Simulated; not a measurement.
The numbers below are computed, except where a source is named.
All-electron atom: At28+ in [Ar] 3d10 4s2 4p5.5 4d10 4f11 5p0.5 (fractional occupations, a model configuration).

Code: a radial shooting solver on a logarithmic mesh with Libxc functionals. Model: Dirac Kohn-Sham, exchange-only PBE, spin-unpolarised, spherical densities, finite nucleus; open shells are shared between the two j in proportion to 2j + 1; Fermi nuclear charge, rms radius 5.5391 fm.

Energy parts (eV):
part                   energy
total              -613315.48
kinetic             724493.77
electron-nucleus  -1510746.00
Hartree             183225.05
exchange            -10288.31

Orbitals (lengths in bohr, moments of r in powers of bohr; <r^-3> diverges for s and p1/2):
orbital      occ.  eigenvalue (eV)      <r>  <r^-3>      <r^2>  <1/r>
1s1/2           2        -96549.38  0.01529       -  0.0003254  107.1
2s1/2           2        -18193.10  0.06358       -   0.004853  26.68
2p1/2           2        -17540.56  0.05194       -   0.003392  26.64
2p3/2           4        -14938.60  0.06123   26590   0.004567  20.81
3s1/2           2        -5073.118   0.1650       -    0.03130  9.788
3p1/2           2        -4775.887   0.1556       -    0.02831  9.702
3p3/2           4        -4186.920   0.1724    6405    0.03450  8.171
3d3/2           4        -3700.715   0.1493    1130    0.02614  8.071
3d5/2           6        -3576.581   0.1543   907.3    0.02781  7.739
4s1/2           2        -1798.835   0.3564       -     0.1433  4.259
4p1/2     1.83333        -1667.299   0.3551       -     0.1434  4.160
4p3/2     3.66667        -1511.950   0.3867    1714     0.1695  3.642
4d3/2           4        -1297.827   0.3831   283.9     0.1685  3.478
4d5/2           6        -1267.723   0.3924   223.7     0.1765  3.366
4f5/2     4.71429        -990.5609   0.3772   54.77     0.1646  3.124
4f7/2     6.28571        -982.7366   0.3814   51.98     0.1682  3.083
5p1/2    0.166667        -815.4090   0.6977       -     0.5440  2.049
5p3/2    0.333333        -765.5587   0.7430   565.7     0.6165  1.871

The highest occupied level is 5p3/2 at -765.56 eV. The density falls to 0.001 e/bohr^3 at r = 1.38 bohr. The electron density at the nucleus is 3.498e+06 e/bohr^3. Summed over all electrons, <r^2> = 5.597 bohr^2, which gives a Langevin (diamagnetic) susceptibility term of -4.43 x 10^-6 cm^3/mol.

Time and hardware: the calculation behind this took 0.11 s of wall time on one thread (processor not recorded).
